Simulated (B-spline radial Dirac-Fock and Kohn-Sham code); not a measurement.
# Satellites and hypersatellites of the K lines of Bk³⁸⁺

System: berkelium as Bk³⁸⁺, configuration [Kr] 4d10 4f13.

Model: relaxed Dirac-Fock hole states (ΔSCF) with Breit and QED corrections and a finite nucleus. Program: a radial finite-basis atomic code. Each two-hole energy is an average over J within one jj subconfiguration, not an observable level; in light atoms, where LS coupling holds, the j-resolved values are not observed lines, and for a K spectator the Kα1 hypersatellite is nearly forbidden. Correlation and solid-state effects are left out.

Lines without a spectator: Kα2 (K-L2) 107200.0 eV, Kα1 (K-L3) 112141.6 eV, Kβ3 (K-M2) 125462.7 eV, Kβ1 (K-M3) 126632.5 eV. Shifts in eV with one spectator hole (a dash: not computed, or left out as unreliable):

| spectator hole | Kα2 | Kα1 | Kβ3 | Kβ1 |
| --- | --- | --- | --- | --- |
| K (1s) | +1546.5 | +1767.6 | +2036.8 | +2090.9 |
| L2 (2p1/2) | +226.6 | +337.3 | – | +565.6 |
| L3 (2p3/2) | +116.2 | +148.1 | +329.8 | – |
| M2 (3p1/2) | – | +60.5 | +99.9 | +120.3 |
| M3 (3p3/2) | +21.15 | – | +66.3 | +71.2 |
| M4 (3d3/2) | +6.34 | +4.81 | – | – |
| M5 (3d5/2) | -0.25 | +6.36 | – | – |
